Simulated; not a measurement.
Reactions of `[OH][GeH]([F])[SH]`.

Isolated molecules relaxed with PBE0-D4/def2-TZVP; ΔE leaves out vibrations. CCSD(T)/CBS is the MP2 limit (def2-TZVPP, def2-QZVPP) plus CCSD(T) − MP2 in def2-TZVPP, frozen cores. This one scheme is used for every species. Functionals use def2-TZVPP. For Ge outer-core shells are correlated without core-valence functions, which leaves a few kJ/mol of doubt a bond. Scalar relativity is left out up to krypton. Each species was taken in one conformer, which may not be the lowest.

| reaction | B2PLYP (kcal/mol) | CCSD(T)/CBS(def2) (kcal/mol) |
| --- | --- | --- |
| `[OH][GeH]([F])[SH]` → H–F + `[OH][Ge][SH]` | 25.5 | 25.5 |
| `[OH][GeH]([F])[SH]` → `OF` + `[SH][GeH]` | 147.7 | 150.3 |
| `[OH][GeH]([F])[SH]` + `[CH3][GeH2][CH2]N` → `[NH2][GeH]([OH])[F]` + `[CH3][GeH2][CH2]S` | -2.4 | -3.5 |
| `[OH][GeH]([F])[SH]` + H₂ → `[OH][GeH2][SH]` + H–F | 13.7 | 12.0 |

Largest T1 diagnostic: 0.015, for `[SH][GeH]`.

Wall-clock times of runs on species here: CCSD(T)/def2-TZVPP single point (10 runs), 0.1 s to 5 min each. They ran on 2 to 4 threads of AMD EPYC 7R13 or Arm Neoverse V1 (where recorded). Some shared hosts; development build.
